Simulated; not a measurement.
```yaml
crystal:
  periodic: [false, false, false]
  atoms:
    - {symbol: B, position_ang: [-0.114737, -0.382583, 0.036282]}
    - {symbol: C, position_ang: [1.452075, -0.338501, -0.112805]}
    - {symbol: H, position_ang: [1.769018, 0.315728, -0.941121]}
    - {symbol: H, position_ang: [1.893839, -1.335358, -0.253389]}
    - {symbol: H, position_ang: [1.890855, 0.100271, 0.800933]}
    - {symbol: C, position_ang: [-0.989115, 0.935665, 0.016579]}
    - {symbol: H, position_ang: [-2.054495, 0.789094, 0.258847]}
    - {symbol: H, position_ang: [-0.935686, 1.394916, -0.986043]}
    - {symbol: H, position_ang: [-0.581234, 1.688825, 0.710716]}
    - {symbol: O, position_ang: [-0.687071, -1.608246, 0.184751]}
    - {symbol: H, position_ang: [-1.643459, -1.559821, 0.285251]}
basis:
  gaussian: {orbitals: cc-pVDZ, fitting: {mean_field: def2-universal-jkfit}}
total_charge: -1
magnetization: {spin_polarized: true, initial_magnetization: 1}
hamiltonian: {xc: {name: RPBE}}
outputs: {forces: true}
output: {forces: true}
```

```sh
$ dft run in.yaml --threads 4 --pin off --events-out ev --progress --plain --max-ram 3916MiB
```

It prints (some lines left out):

```
Error: YAML parse error: error: line 20 column 1: unknown field `outputs`, expected one of crystal, accuracy, basis, kpoints, hamiltonian, magnetization, projection, total_charge, correlation, batch, efield, external_charges, scf, relax, neb, saddle, md, ramp, phonons, dielectric, real_time, elastic, magnetic_configurations, gw, evaluate, workflow, output, checkpoint, execution
18 | magnetization: {spin_polarized: true, initial_magnetization: 1}
19 | hamiltonian: {xc: {name: RPBE}}
20 | outputs: {forces: true}
21 | output: {forces: true}
```

Q: What is wrong with this run?

A: The input holds a key that doesn't belong there. The input was rejected before any iteration.

The calculation behind this (11 atoms in its input) lasted 0.05 s of wall time on 4 threads of Arm Neoverse V2. The host was shared with other jobs. The program was a development build.
